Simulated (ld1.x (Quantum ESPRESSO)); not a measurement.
# LDA (PZ) PAW dataset for Pm (Z = 61), fully relativistic all-electron reference.

The input file (ld1.x (Quantum ESPRESSO) 7.5):

```
&input
   title='Pm', zed=61., rel=2, dft='PZ', iswitch=3,
   config='[Xe] 4f5 5d0 6s2 6p0', rel_dist='average',
   nld=7, rlderiv=3.70, eminld=-5.0, emaxld=5.0, deld=0.02
 /
 &inputp
   pseudotype=3, lpaw=.true., tm=.true., lloc=-2, rcloc=2.80,
   nlcc=.true., new_core_ps=.true.,
   which_augfun='PSQ', rmatch_augfun_nc=.true.,
   file_pseudopw='Pm.UPF', file_wfcaegen='ae.wfc', file_wfcncgen='nc.wfc', file_beta='beta', file_chi='chi', file_wfcusgen='us.wfc'
 /
8
5S  1  0   2.00   0.00  1.90  2.35  0.0
6S  2  0   2.00   0.00  1.90  2.35  0.0
5P  2  1   6.00   0.00  3.20  3.40  0.0
6P  3  1   0.00   0.00  3.20  3.40  0.0
5D  3  2   0.00   0.00  2.45  3.00  0.0
5D  3  2   0.00   0.25  2.45  3.00  0.0
4F  4  3   5.00   0.00  0.95  1.20  0.0
4F  4  3   0.00   0.90  0.95  1.20  0.0
 &test
   configts(1)='4f5 5s2 5p6 5d0 6s2 6p0'
 /
```

Command:

```bash
ld1.x < Pm.in > Pm.out
```

Output (shortened: banner, matrices, multipoles, cross overlaps and the repeated all-electron block are left out):

```
Program LD1 v.7.5
     --------------------------- All-electron run ----------------------------

     Pm
     dirac relativistic calculation

     atomic number is 61.00
     dft =PZ   lsd =0 sic =0 latt =0  beta=0.20 tr2=1.0E-14
     Exchange-correlation= PZ
                           (   1   1   0   0   0   0   0)
     mesh =1259 r(mesh) = 100.89962 a.u. xmin = -7.00 dx = 0.01250
     1 Ry =  13.60569312 eV, c = 137.03599908

     n l j   nl                  e(Ry)          e(Ha)          e(eV)
     Spin orbit split results
     1 0 0.5 1S 1( 2.00)     -3302.8065     -1651.4032    -44936.9711
     2 0 0.5 2S 1( 2.00)      -536.8288      -268.4144     -7303.9279
     2 1 0.5 2P 1( 2.00)      -508.5584      -254.2792     -6919.2897
     2 1 1.5 2P 1( 4.00)      -467.4313      -233.7156     -6359.7264
     3 0 0.5 3S 1( 2.00)      -117.0256       -58.5128     -1592.2139
     3 1 0.5 3P 1( 2.00)      -104.8833       -52.4417     -1427.0103
     3 1 1.5 3P 1( 4.00)       -96.6174       -48.3087     -1314.5473
     4 0 0.5 4S 1( 2.00)       -23.2328       -11.6164      -316.0989
     4 1 0.5 4P 1( 2.00)       -18.6149        -9.3075      -253.2690
     4 1 1.5 4P 1( 4.00)       -16.7992        -8.3996      -228.5644
     3 2 1.5 3D 1( 4.00)       -75.4437       -37.7219     -1026.4641
     3 2 2.5 3D 1( 6.00)       -73.6505       -36.8253     -1002.0663
     5 0 0.5 5S 1( 2.00)        -3.0813        -1.5406       -41.9230
     5 1 0.5 5P 1( 2.00)        -1.8428        -0.9214       -25.0724
     5 1 1.5 5P 1( 4.00)        -1.5991        -0.7995       -21.7562
     4 2 1.5 4D 1( 4.00)        -9.1927        -4.5964      -125.0733
     4 2 2.5 4D 1( 6.00)        -8.8701        -4.4351      -120.6840
     4 3 2.5 4F 1( 2.14)        -0.1917        -0.0958        -2.6080
     4 3 3.5 4F 1( 2.86)        -0.1570        -0.0785        -2.1366
     5 2 1.5 5D 1( 0.00)        -0.1514        -0.0757        -2.0601
     5 2 2.5 5D 1( 0.00)        -0.1384        -0.0692        -1.8837
     6 0 0.5 6S 1( 2.00)        -0.2707        -0.1353        -3.6827
     6 1 0.5 6P 1( 0.00)        -0.1033        -0.0516        -1.4052
     6 1 1.5 6P 1( 0.00)        -0.0891        -0.0446        -1.2125
     Averaged results
     1 0     1S 1( 2.00)     -3302.8065     -1651.4032    -44936.9711
     2 0     2S 1( 2.00)      -536.8288      -268.4144     -7303.9279
     2 1     2P 1( 6.00)      -481.1403      -240.5702     -6546.2475
     3 0     3S 1( 2.00)      -117.0256       -58.5128     -1592.2139
     3 1     3P 1( 6.00)       -99.3727       -49.6864     -1352.0350
     4 0     4S 1( 2.00)       -23.2328       -11.6164      -316.0989
     4 1     4P 1( 6.00)       -17.4044        -8.7022      -236.7992
     3 2     3D 1(10.00)       -74.3678       -37.1839     -1011.8255
     5 0     5S 1( 2.00)        -3.0813        -1.5406       -41.9230
     5 1     5P 1( 6.00)        -1.6803        -0.8401       -22.8616
     4 2     4D 1(10.00)        -8.9992        -4.4996      -122.4397
     4 3     4F 1( 5.00)        -0.1719        -0.0859        -2.3386
     5 2     5D 1( 0.00)        -0.1436        -0.0718        -1.9542
     6 0     6S 1( 2.00)        -0.2707        -0.1353        -3.6827
     6 1     6P 1( 0.00)        -0.0938        -0.0469        -1.2767

     final scf error:  2.5E-15 reached in  28 iterations

     Etot =  -20040.135546 Ry,  -10020.067773 Ha, -272659.934387 eV

     Ekin =   21666.912381 Ry,   10833.456190 Ha,  294793.360774 eV
     Encl =  -49048.959050 Ry,  -24524.479525 Ha, -667345.084830 eV
     Eh   =    7786.998434 Ry,    3893.499217 Ha,  105947.511036 eV
     Exc  =    -445.087311 Ry,    -222.543656 Ha,   -6055.721367 eV

     normalization and overlap integrals

     s(1S/1S) =  1.000000  <r> =   0.0232  <r2> =    0.0007  r(max) =   0.0148
     s(2S/2S) =  1.000000  <r> =   0.0985  <r2> =    0.0115  r(max) =   0.0843
     s(2P/2P) =  1.000000  <r> =   0.0825  <r2> =    0.0084  r(max) =   0.0640
     s(2P/2P) =  1.000000  <r> =   0.0890  <r2> =    0.0096  r(max) =   0.0690
     s(3S/3S) =  1.000000  <r> =   0.2605  <r2> =    0.0776  r(max) =   0.2379
     s(3P/3P) =  1.000000  <r> =   0.2500  <r2> =    0.0727  r(max) =   0.2263
     s(3P/3P) =  1.000000  <r> =   0.2626  <r2> =    0.0800  r(max) =   0.2379
     s(4S/4S) =  1.000000  <r> =   0.5931  <r2> =    0.3974  r(max) =   0.5497
     s(4P/4P) =  1.000000  <r> =   0.6082  <r2> =    0.4212  r(max) =   0.5566
     s(4P/4P) =  1.000000  <r> =   0.6371  <r2> =    0.4620  r(max) =   0.5852
     s(3D/3D) =  1.000000  <r> =   0.2340  <r2> =    0.0645  r(max) =   0.1900
     s(3D/3D) =  1.000000  <r> =   0.2379  <r2> =    0.0666  r(max) =   0.1924
     s(5S/5S) =  1.000000  <r> =   1.4398  <r2> =    2.3354  r(max) =   1.2861
     s(5P/5P) =  1.000000  <r> =   1.6298  <r2> =    3.0238  r(max) =   1.4037
     s(5P/5P) =  1.000000  <r> =   1.7275  <r2> =    3.4012  r(max) =   1.4943
     s(4D/4D) =  1.000000  <r> =   0.6827  <r2> =    0.5415  r(max) =   0.6000
     s(4D/4D) =  1.000000  <r> =   0.6931  <r2> =    0.5579  r(max) =   0.6075
     s(4F/4F) =  1.000000  <r> =   1.0548  <r2> =    1.5761  r(max) =   0.6307
     s(4F/4F) =  1.000000  <r> =   1.0784  <r2> =    1.6693  r(max) =   0.6387
     s(5D/5D) =  1.000000  <r> =   3.2172  <r2> =   12.8868  r(max) =   2.2015
     s(5D/5D) =  1.000000  <r> =   3.3303  <r2> =   13.8332  r(max) =   2.2572
     s(6S/6S) =  1.000000  <r> =   4.3165  <r2> =   21.1678  r(max) =   3.6753
     s(6P/6P) =  1.000000  <r> =   5.7626  <r2> =   38.1011  r(max) =   4.7785
     s(6P/6P) =  1.000000  <r> =   6.0957  <r2> =   42.6146  r(max) =   5.0867

     ------------------------ End of All-electron run ------------------------

     --------------------- Generating PAW atomic setup --------------------

      Generating local potential from pseudized AE potential:
      Matching radius rcloc =   2.8000
      Enforcing V''(0)=0 (lloc=-2)

      Local pseudo, rcloc= 2.827 Estimated cut-off energy=     4.08 Ry

      Computing core charge for nlcc:

       r > 0.94 : true rho core
      Core charge pseudized with two Bessel functions
      Integrated core pseudo-charge :  24.46

     Fully relativistic calculation: |psi|^2

     Wfc 5S LC norm =  0.99976717 SC norm =  0.00023282 missing  0.00000001
     Speed at rcutus      0.439 a.u.,  v/c =  0.003203,  (v/c)^2 = -0.00001026

     Wfc 6S LC norm =  0.99997474 SC norm =  0.00002383 missing  0.00000144
     Speed at rcutus      0.372 a.u.,  v/c =  0.002717,  (v/c)^2 =  0.00000738

     Wfc 5P LC norm =  0.99981822 SC norm =  0.00018176 missing  0.00000002
     Speed at rcutus      0.169 a.u.,  v/c =  0.001237,  (v/c)^2 = -0.00000153

     Wfc 5P LC norm =  0.99983743 SC norm =  0.00016249 missing  0.00000008
     Speed at rcutus      0.185 a.u.,  v/c =  0.001350,  (v/c)^2 = -0.00000182

     Wfc 6P LC norm =  0.99998651 SC norm =  0.00001325 missing  0.00000024
     Speed at rcutus      0.278 a.u.,  v/c =  0.002032,  (v/c)^2 =  0.00000413

     Wfc 6P LC norm =  0.99998784 SC norm =  0.00001018 missing  0.00000198
     Speed at rcutus      0.248 a.u.,  v/c =  0.001808,  (v/c)^2 =  0.00000327

     Wfc 5D LC norm =  0.99994980 SC norm =  0.00005016 missing  0.00000003
     Speed at rcutus      0.458 a.u.,  v/c =  0.003341,  (v/c)^2 =  0.00001116

     Wfc 5D LC norm =  0.99995313 SC norm =  0.00004443 missing  0.00000244
     Speed at rcutus      0.460 a.u.,  v/c =  0.003360,  (v/c)^2 =  0.00001129

     Wfc 4F LC norm =  0.99959530 SC norm =  0.00040470 missing  0.00000000
     Speed at rcutus      1.942 a.u.,  v/c =  0.014170,  (v/c)^2 =  0.00020078

     Wfc 4F LC norm =  0.99960444 SC norm =  0.00039542 missing  0.00000014
     Speed at rcutus      1.952 a.u.,  v/c =  0.014242,  (v/c)^2 =  0.00020284
      Wfc-us  5S rcutus= 2.373  Estimated cut-off energy=     9.85 Ry
      Wfc-us  6S rcutus= 2.373  Estimated cut-off energy=    19.92 Ry
      Wfc-us  5P rcutus= 3.367  Estimated cut-off energy=     7.88 Ry
      Wfc-us  5P rcutus= 3.367  Estimated cut-off energy=     7.79 Ry
      Wfc-us  6P rcutus= 3.367  Estimated cut-off energy=    14.77 Ry
      Wfc-us  6P rcutus= 3.367  Estimated cut-off energy=    14.64 Ry
      Wfc-us  5D rcutus= 2.972  Estimated cut-off energy=    12.85 Ry
      Wfc-us  5D rcutus= 2.972  Estimated cut-off energy=    12.82 Ry
      Wfc-us  5D rcutus= 2.972  Estimated cut-off energy=    14.57 Ry
      Wfc-us  5D rcutus= 2.972  Estimated cut-off energy=    14.35 Ry
      Wfc-us  4F rcutus= 1.208  Estimated cut-off energy=   107.50 Ry
      Wfc-us  4F rcutus= 1.208  Estimated cut-off energy=   107.42 Ry
      Wfc-us  4F rcutus= 1.208  Estimated cut-off energy=   116.75 Ry
      Wfc-us  4F rcutus= 1.208  Estimated cut-off energy=   115.98 Ry

     Required augmentation: PSQ   radius:    3.400000
      Problem with multipole  7  2:  9  2 l3=  4      0.0000164
      Problem with multipole  7  2: 10  2 l3=  4     -0.0000150
      Problem with multipole  8  2:  9  2 l3=  4     -0.0000417

     Q pseudized with Bessel functions
     Expected ecutrho=     630.4176 due to l1=  3   l2=  3

     Estimated PAW energy = -556.751389 Ryd

     ------------------- End of pseudopotential generation -------------------

     Computing logarithmic derivative in   3.69838
     Computing logarithmic derivative in   3.69838
     Computing the partial wave expansion
     R is outside the sphere for l=    0 j= 0.50
     R is outside the sphere for l=    0 j= 0.50
     R is outside the sphere for l=    1 j= 0.50
     R is outside the sphere for l=    1 j= 0.50
     R is outside the sphere for l=    1 j= 1.50
     R is outside the sphere for l=    1 j= 1.50
     R is outside the sphere for l=    2 j= 1.50
     R is outside the sphere for l=    2 j= 1.50
     R is outside the sphere for l=    2 j= 2.50
     R is outside the sphere for l=    2 j= 2.50
     R is outside the sphere for l=    3 j= 2.50
     R is outside the sphere for l=    3 j= 2.50
     R is outside the sphere for l=    3 j= 3.50
     R is outside the sphere for l=    3 j= 3.50

     ---------------------- Testing the pseudopotential ----------------------

     Pm
     dirac relativistic calculation

     atomic number is 61.00   valence charge is 15.00
     dft = SLA  PZ   NOGX NOGC   lsd =0 sic =0 latt =0  beta=0.20 tr2=1.0E-14
     mesh =1259 r(mesh) = 100.89962 xmin = -7.00 dx = 0.01250

     n l  j  nl             e AE (Ry)       e PS (Ry)    De AE-PS (Ry)
     4 3 2.5 4F   1( 2.14)       -0.19169       -0.19169        0.00000
     4 3 3.5 4F   1( 2.86)       -0.15704       -0.15704        0.00000
     1 0 0.5 5S   1( 2.00)       -3.08129       -3.08129        0.00000
     2 1 0.5 5P   1( 2.00)       -1.84279       -1.84279        0.00000
     2 1 1.5 5P   1( 4.00)       -1.59905       -1.59905        0.00000
     3 2 1.5 5D   1( 0.00)       -0.15141       -0.15141       -0.00000
     3 2 2.5 5D   1( 0.00)       -0.13845       -0.13845        0.00000
     2 0 0.5 6S   1( 2.00)       -0.27067       -0.27067        0.00000
     3 1 0.5 6P   1( 0.00)       -0.10328       -0.10328       -0.00000
     3 1 1.5 6P   1( 0.00)       -0.08912       -0.08912        0.00000

     eps = 2.5E-17  iter =  6

     Etot =  -20040.135546 Ry,  -10020.067773 Ha, -272659.934387 eV
     Etotps =  -556.751388 Ry,    -278.375694 Ha,   -7574.988534 eV

     Ekin =     270.395715 Ry,     135.197857 Ha,    3678.921114 eV
     Encl =    -505.786969 Ry,    -252.893484 Ha,   -6881.582285 eV
     Ehrt =     123.727177 Ry,      61.863589 Ha,    1683.394007 eV
     Ecxc =    -445.087311 Ry,    -222.543656 Ha,   -6055.721370 eV
     (Ecc =     -78.886335 Ry,     -39.443167 Ha,   -1073.303263 eV)

     ---------------------- End of pseudopotential test ----------------------
```

Generation and configuration tests took about 4 s on one core of a shared server CPU.

Transferability test of the new file with ld1.x, input:

```
&input
   title='Pm', zed=61., rel=2, dft='PZ', iswitch=2,
   config='[Xe] 4f5 5d0 6s2 6p0', rel_dist='average'
 /
 &test
   file_pseudo='Pm.UPF', nconf=8,
   configts(1)='4f5 5s2 5p6 5d0 6s2 6p0',
   configts(2)='4f5 5s2 5p6 5d0 6s1 6p0',
   configts(3)='4f5 5s2 5p6 5d0 6s0 6p0',
   configts(4)='4f4 5s2 5p6 5d0 6s0 6p0',
   configts(5)='4f6 5s2 5p6 5d0 6s0 6p0',
   configts(6)='4f5 5s2 5p6 5d0 6s1 6p1',
   configts(7)='4f5 5s2 5p5 5d0 6s2 6p0',
   configts(8)='4f4 5s2 5p6 5d0 6s2 6p0'
 /
```

```bash
ld1.x < Pm.test.in > Pm.test.out
```

Pseudopotential blocks of its output, shortened (energy terms left out):

```
     ---------------------- Testing the pseudopotential ----------------------

     n l  j  nl             e AE (Ry)       e PS (Ry)    De AE-PS (Ry)
     4 3 2.5 4F   1( 2.14)       -0.19169       -0.19169        0.00000
     4 3 3.5 4F   1( 2.86)       -0.15704       -0.15704        0.00000
     1 0 0.5 5S   1( 2.00)       -3.08129       -3.08129        0.00000
     2 1 0.5 5P   1( 2.00)       -1.84279       -1.84279        0.00000
     2 1 1.5 5P   1( 4.00)       -1.59905       -1.59905        0.00000
     3 2 1.5 5D   1( 0.00)       -0.15141       -0.15141       -0.00000
     3 2 2.5 5D   1( 0.00)       -0.13845       -0.13845        0.00000
     2 0 0.5 6S   1( 2.00)       -0.27067       -0.27067        0.00000
     3 1 0.5 6P   1( 0.00)       -0.10328       -0.10328       -0.00000
     3 1 1.5 6P   1( 0.00)       -0.08912       -0.08912        0.00000

     eps = 3.3E-18  iter =  6

     Etot =  -20040.135546 Ry,  -10020.067773 Ha, -272659.934387 eV
     Etotps =  -556.751388 Ry,    -278.375694 Ha,   -7574.988534 eV

     ---------------------- End of pseudopotential test ----------------------

          ---------------------- Testing the pseudopotential ----------------------

     n l  j  nl             e AE (Ry)       e PS (Ry)    De AE-PS (Ry)
     4 3 2.5 4F   1( 2.14)       -0.63828       -0.63774       -0.00054
     4 3 3.5 4F   1( 2.86)       -0.60346       -0.60294       -0.00052
     1 0 0.5 5S   1( 2.00)       -3.53276       -3.53282        0.00006
     2 1 0.5 5P   1( 2.00)       -2.29319       -2.29330        0.00011
     2 1 1.5 5P   1( 4.00)       -2.04856       -2.04874        0.00018
     3 2 1.5 5D   1( 0.00)       -0.56051       -0.56056        0.00005
     3 2 2.5 5D   1( 0.00)       -0.54425       -0.54436        0.00011
     2 0 0.5 6S   1( 1.00)       -0.62971       -0.62973        0.00003
     3 1 0.5 6P   1( 0.00)       -0.41523       -0.41511       -0.00012
     3 1 1.5 6P   1( 0.00)       -0.39086       -0.39075       -0.00010

     eps = 1.4E-15  iter = 11

     Etot =  -20039.689009 Ry,  -10019.844505 Ha, -272653.858942 eV
     Etotps =  -556.304842 Ry,    -278.152421 Ha,   -7568.912963 eV
     dEtot_ae =       0.446537 Ry
     dEtot_ps =       0.446546 Ry,   Delta E=      -0.000009 Ry

     ---------------------- End of pseudopotential test ----------------------

          ---------------------- Testing the pseudopotential ----------------------

     n l  j  nl             e AE (Ry)       e PS (Ry)    De AE-PS (Ry)
     4 3 2.5 4F   1( 2.14)       -1.15637       -1.15489       -0.00148
     4 3 3.5 4F   1( 2.86)       -1.12131       -1.11988       -0.00143
     1 0 0.5 5S   1( 2.00)       -4.05691       -4.05701        0.00010
     2 1 0.5 5P   1( 2.00)       -2.81424       -2.81448        0.00024
     2 1 1.5 5P   1( 4.00)       -2.56740       -2.56777        0.00037
     3 2 1.5 5D   1( 0.00)       -1.02273       -1.02278        0.00005
     3 2 2.5 5D   1( 0.00)       -1.00268       -1.00299        0.00031
     2 0 0.5 6S   1( 0.00)       -0.99965       -0.99980        0.00015
     3 1 0.5 6P   1( 0.00)       -0.73074       -0.73059       -0.00015
     3 1 1.5 6P   1( 0.00)       -0.69411       -0.69405       -0.00006

     eps = 7.6E-15  iter = 17

     Etot =  -20038.869939 Ry,  -10019.434970 Ha, -272642.714926 eV
     Etotps =  -555.485710 Ry,    -277.742855 Ha,   -7557.768100 eV
     dEtot_ae =       1.265607 Ry
     dEtot_ps =       1.265679 Ry,   Delta E=      -0.000071 Ry

     ---------------------- End of pseudopotential test ----------------------
```

The test run then stopped with an error in new_paw_hamiltonian: “negative rho”.
